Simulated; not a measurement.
Consider the substitution at a C–Si bond: `CO[Si](C)(O)Br` + `[OH][Ti]([SH])([Cl])[Cl]` → `C[S][Ti]([OH])([Cl])[Cl]` + `CO[SiH](O)Br`.

Computed with an electronic-structure code on PBE0-D4/def2-TZVP structures; ΔE is electronic, products minus reactants. CBS: MP2 limit from def2 TZ/QZ plus the TZ coupled-cluster correction, frozen cores. Functionals use def2-TZVPP. B3LYP here is the variant with VWN-RPA as its local correlation; programs differ in this. For Br, Ti outer-core shells are correlated without core-valence functions, which leaves a few kJ/mol of doubt a bond. Scalar relativity is left out up to krypton. Each species was taken in one conformer, which may not be the lowest.

Problem. Is it downhill or uphill in electronic energy at CCSD(T)/CBS, and by how much? (Estimate.)

Solution. Computed: Uphill: ΔE = +0.64 eV.

Problem. What do these levels give: PBE-D4, PBE0-D4, B3LYP-D4, ωB97X-V, PBE, r2SCAN, PBE0, B3LYP, SCS-MP2/def2-TZVPP, CCSD(T)/def2-TZVPP, MP2/CBS(def2), CCSD/CBS(def2)? (Estimate.)

Solution. The calculation gave: PBE-D4 0.63, PBE0-D4 0.67, B3LYP-D4 0.64, ωB97X-V 0.67, PBE 0.63, r2SCAN 0.69, PBE0 0.67, B3LYP 0.64, SCS-MP2/def2-TZVPP 0.62, CCSD(T)/def2-TZVPP 0.66, MP2/CBS(def2) 0.62, CCSD/CBS(def2) 0.67 eV.

Largest T1 diagnostic among the species: 0.026, so the coupled-cluster value is less sure than usual.

From PBE to PBE0 (25 % exact exchange), in def2-TZVPP and without D4, ΔE moves by +0.04 eV.

Wall times of runs on species here (7 to 13 atoms): PBE-D4/def2-TZVPP single point (4 runs), 3.2 to 7.5 s each on 2 to 4 threads, plus one NVIDIA H100 GPU for 2 of the runs; PBE0-D4/def2-TZVP vibrational analysis, 2.1 min on 4 threads. They ran on AMD EPYC 7R13 or Arm Neoverse V2. The hosts and some GPUs were shared, so the times are rough. The program was a development build.
